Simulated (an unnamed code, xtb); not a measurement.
One start relaxed at several levels (xtb for GFN2-xTB, else the unnamed code in def2-TZVP; the unnamed code runs restricted): GeCl4, start shape: square planar.

```xyz
5

Ge     0.0000     0.0000     0.0000
Cl    -0.1169     1.6300    -1.4961
Cl    -2.1039     0.3817     0.5803
Cl     0.1169    -1.6300     1.4961
Cl     2.1039    -0.3817    -0.5803
```
Charge 0, spin multiplicity 1.

The start has about D4h symmetry, which a relaxation tends to keep; saddle points are then followed down their imaginary modes, and whether a run stops on one can hang on numerical noise. Bonds are judged by distance (1.2 times the sum of covalent radii, 1.32 for bridging hydrogen, 1.5 where pieces are held stiffly; atoms across a flat four-ring of two O, N, S or halogen bridges, and doubly bridged s-block atoms, are not joined).

| level | first stationary point | lowering from it (kcal/mol) | final structure | point group | Cl–Ge bonds (Å) | lowest mode (cm⁻¹) | rough cost (core-s, shared machine) |
|---|---|---|---|---|---|---|---|
| GFN2-xTB | first-order saddle, 88i cm⁻¹ | 35.7 | same bonds, tetrahedral | Td | 2.127 | 102 | - |
| PBE | first-order saddle, 105i cm⁻¹ | 47.3 | same bonds, tetrahedral | Td | 2.140 | 116 | 100 |
| PBE0 | ___ | ___ | same bonds, tetrahedral | Td | ___ | ___ | 200 |

Task: Estimate the withheld PBE0 entries.

Result: 
- PBE0, first stationary point: first-order saddle, 115i cm⁻¹
- PBE0, lowering from it (kcal/mol): 53.0
- PBE0, Cl–Ge bonds (Å): 2.117
- PBE0, lowest mode (cm⁻¹): 123
